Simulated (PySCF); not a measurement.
PySCF was given this input:
```python
from pyscf import gto, scf, cc

mol = gto.Mole()
mol.atom = '''
    B     0.00000000    0.00000000    0.00000000
    H    -0.00000000   -0.00000000   -1.17535462
    H     0.00000000    0.00000000    1.17535462
'''
mol.basis = 'sto-3g'
mol.charge = 1
mol.verbose = 4
mol.cart = True
mol.build()

mf = scf.RHF(mol)
mf.kernel()

mycc = cc.CCSD(mf)
mycc.kernel()
et = mycc.ccsd_t()
print('E(CCSD(T)) = %.10f' % (mycc.e_tot + et))
mf.analyze()
```

What is the computed T1 diagnostic (PySCF with CCSD(T)/STO-3G)?

0.003

What is the computed nuclear repulsion energy (CCSD(T)/STO-3G)?

4.7274 Eh

What is the computed coupled-cluster correlation energy (without the perturbative part) (CCSD(T)/STO-3G)?

-0.0401 Eh

Give the SCF-reference HOMO energy at the level CCSD(T)/STO-3G.

-24.70 eV
